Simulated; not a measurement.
Rn XII, 75 electrons, occupied as [Xe] 4f14 5d7. Method: scalar-relativistic Kohn-Sham, BLYP, spin-unpolarised, spherical densities, point nucleus; computed with a radial shooting solver on a logarithmic mesh with Libxc functionals.

Normalised radial functions P(r) = r R(r), r in bohr:

```
   r/bohr * 4p, o 5d (the largest magnitude, 1.76, reaches the edge; | marks zero, & curves that meet)
 0.001005                             &
 0.001511                             &
 0.002272                             &
 0.003444                             o*
 0.005179                             o *
 0.007788                             o  *
  0.01171                             o     *
  0.01761                             o        *
  0.02649                             |o          *
  0.03983                             |  o       *
  0.06038                             |  * o
   0.0908                  *          |      o
   0.1365             *               |   o
   0.2053                         o   |  *
   0.3088                   o         |                          *
   0.4643                            o|                      *
   0.6983                             |      *      o
    1.059                             |*               o
    1.592                             *      o
    2.394                             *o
```

4p: eigenvalue -974.96 eV, 2 radial nodes at r = 0.0661, 0.196 bohr, <r> = 0.381 bohr, 90 % of the charge inside 0.551 bohr. 5d: eigenvalue -210.28 eV, 2 radial nodes at r = 0.171, 0.477 bohr, <r> = 0.987 bohr, 90 % of the charge inside 1.42 bohr.

The run behind this took 0.17 s (wall time) on one thread (processor not recorded).
